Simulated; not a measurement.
One composition, many first guesses: [SbHF]+. Multiplicity 1 throughout.

The numbers are results of frozen-core CCSD(T)/def2-TZVP with def2 ECPs, restricted as run, not measurements.

```tsv
	start	first stationary point	final structure	point group	ΔE (kcal/mol)
A	linear	saddle of order 2 (C∞v; linear; against the end: F–Sb 1.98 against 1.85 Å; H–Sb 1.82 against 1.71 Å; sorted bond angles differing by up to 87°)	same bonds, bent, 93°	Cs	0.0
B	bent 90	minimum	same bonds, bent, 93°	Cs	0.0
C	bent 120	minimum	same bonds, bent, 93°	Cs	0.0
D	bent 150	minimum	same bonds, bent, 93°	Cs	0.0
```

A symmetric start tends to keep its symmetry and may stop on a saddle point; such points were followed down their imaginary modes. ΔE is the electronic energy of the final structure above the lowest one found. Bonds are judged by distance (1.2 times the sum of covalent radii, 1.32 for bridging hydrogen, 1.5 where pieces are held stiffly; atoms across a flat four-ring of two O, N, S or halogen bridges, and doubly bridged s-block atoms, are not joined). An optimiser finds the nearest stationary point, so a lower structure may exist.
Frozen orbitals beyond the core potentials: 5.
